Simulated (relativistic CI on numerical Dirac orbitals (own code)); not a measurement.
# What each ingredient does to the levels of Ts72+

Base calculation: Dirac-Coulomb-Breit CI, separate exchange-only KLI orbitals for each configuration, QED by a radiative potential, unscaled Slater integrals.

CI space (outside the closed core [Ar] 3d10): 4s2 4p6 4d9, 4s2 4p6 4d8 4f, 4s2 4p5 4d10, 4s2 4p5 4d9 4f, 4s 4p6 4d10, 4s2 4p6 4d8 5s, 4s 4p6 4d9 4f, 4s2 4p6 4d7 4f 5s, 4s2 4p6 4d8 5p, 4s2 4p6 4d8 5d, 4s2 4p5 4d9 5s, 4s2 4p6 4d7 5s 5p, 4s2 4p6 4d8 5f, 4s 4p6 4d8 4f 5s, 4s2 4p5 4d9 5d, 4s2 4p6 4d8 6p, 4p6 4d10 4f, 4s2 4p6 4d8 6f, 4s2 4p5 4d9 5g, 4s 4p6 4d9 5p, 4s2 4p5 4d9 6s, 4s2 4p6 4d8 7p, 4s2 4p6 4d8 7f, 4s2 4p6 4d7 5s2, 4s2 4p6 4d6 4f 5s2, 4s2 4p5 4d7 4f 5s2, 4s 4p6 4d7 4f 5s2, 4p6 4d10 5s, 4p5 4d10 4f 5s. Double excitations out of closed p, d and f shells are left out; levels of such configurations are missing from the list, as are those of other unlisted configurations, and high levels can miss mixing partners.

Variants: (1) valence Slater integrals scaled by 0.9; (2) one mean potential for all configurations; (3) only the first 3 configurations. Shifts of the energy above 4s2 4p6 4d9 2D_5/2, in eV, for the lowest level and the first level of each name with at least 55 % of one term (blank where a level changes its place among those of its configuration and J or its character, or is not in the variant):

```
                  Level     Base    Δ(1)    Δ(2)    Δ(3)
     4s2 4p6 4d9 2D_5/2    0.000   0.000   0.000   0.000
     4s2 4p6 4d9 2D_3/2  188.814  -0.127  +0.001  -0.578
4s2 4p6 4d8 4f 4I°_15/2  462.223  +1.066  -0.476  -1.661
4s2 4p6 4d8 4f 4H°_13/2  467.043  +0.642  -0.475  -1.673
   4s2 4p5 4d10 2P°_3/2  557.505  +2.217  -0.517  -1.147
 4s2 4p6 4d8 4f 4F°_3/2  583.847  +1.875  -0.482  -1.783
4s2 4p6 4d8 4f 4I°_11/2  592.008  +0.920  -0.480  -1.724
4s2 4p6 4d8 4f 2K°_13/2  596.207  +0.452  -0.479  -1.683
4s2 4p6 4d8 4f 2I°_11/2  613.050  -1.187  -0.477  -1.786
 4s2 4p6 4d8 4f 4F°_9/2  647.334  +1.376  -0.488  -1.746
4s2 4p6 4d8 4f 4I°_13/2  650.868  +0.970  -0.489  -1.715
4s2 4p6 4d8 4f 2K°_15/2  655.431  +0.447  -0.487  -1.678
```

At this charge energies of transitions that change n are usually good to better than 1 %, and those within a shell (Δn = 0) to a few per cent.

Ionisation energy from the two ground configurations alone: base 5621.82 eV.

LS names give the leading component of a level, which can be under half, so a name can repeat, a term be missing and a line seem to break the LS rules.

Timing: 4 timed runs behind this took 0.17 to 3.9 s of wall time each, on one thread of AMD EPYC 7B13 (Zen 3). The hosts were shared with other jobs, which can slow a run.
